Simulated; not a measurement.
(Cl2Al-mu-NCS)2 (Al2C2S2N2Cl4). Total charge 0; singlet. Geometry PBE0-D4/def2-SVP.

```xyz
12

Al    0.528   -1.248   -0.483
Cl    1.986   -2.263    0.626
Cl   -0.161   -2.050   -2.290
N    -0.937   -0.645    0.643
C    -1.827   -1.249    1.233
S    -2.950   -2.011    1.977
Al   -0.515    1.247    0.500
Cl    0.197    2.018    2.312
Cl   -1.974    2.289   -0.582
N     0.937    0.645   -0.643
C     1.808    1.251   -1.258
S     2.908    2.016   -2.035
```

Question: Estimate the orbital energies around the gap (eV) with HF/STO-3G, LDA (SPW92)/def2-TZVP, PBE-D4/def2-SVP, PBE0-D4/def2-SVP, PBE0-D4/def2-TZVP.

Answer: 
| orbital | HF/STO-3G | LDA (SPW92)/def2-TZVP | PBE-D4/def2-SVP | PBE0-D4/def2-SVP | PBE0-D4/def2-TZVP |
| --- | --- | --- | --- | --- | --- |
| HOMO−5 | -10.45 | -8.17 | -7.86 | -9.31 | -9.42 |
| HOMO−4 | -10.45 | -8.12 | -7.82 | -9.22 | -9.24 |
| HOMO−3 | -9.18 | -8.03 | -7.76 | -9.11 | -9.20 |
| HOMO−2 | -8.98 | -7.92 | -7.61 | -9.08 | -9.14 |
| HOMO−1 | -8.74 | -7.67 | -7.39 | -8.74 | -8.78 |
| HOMO | -8.61 | -7.64 | -7.39 | -8.68 | -8.69 |
| LUMO | 3.80 | -3.77 | -3.39 | -2.65 | -2.72 |
| LUMO+1 | 4.95 | -3.25 | -2.82 | -2.09 | -2.23 |
| LUMO+2 | 5.82 | -3.21 | -2.82 | -2.00 | -2.11 |
| LUMO+3 | 6.68 | -2.45 | -2.00 | -1.14 | -1.33 |
| LUMO+4 | 7.69 | -1.55 | -0.88 | -0.07 | -0.39 |
| LUMO+5 | 9.51 | -1.12 | -0.41 | 0.35 | -0.01 |

Cost: 5 timed runs behind this (inputs of 12 atoms) took 0.95 to 30 s of wall time each (median 6.5 s), on 4 threads of Arm Neoverse V2. For example: PBE-D4/def2-SVP single point, 4.1 s; PBE0-D4/def2-SVP single point, 7 s; PBE0-D4/def2-TZVP single point, 30 s. This isn't a like-for-like benchmark. The hosts were shared with other jobs. The program was a development build.
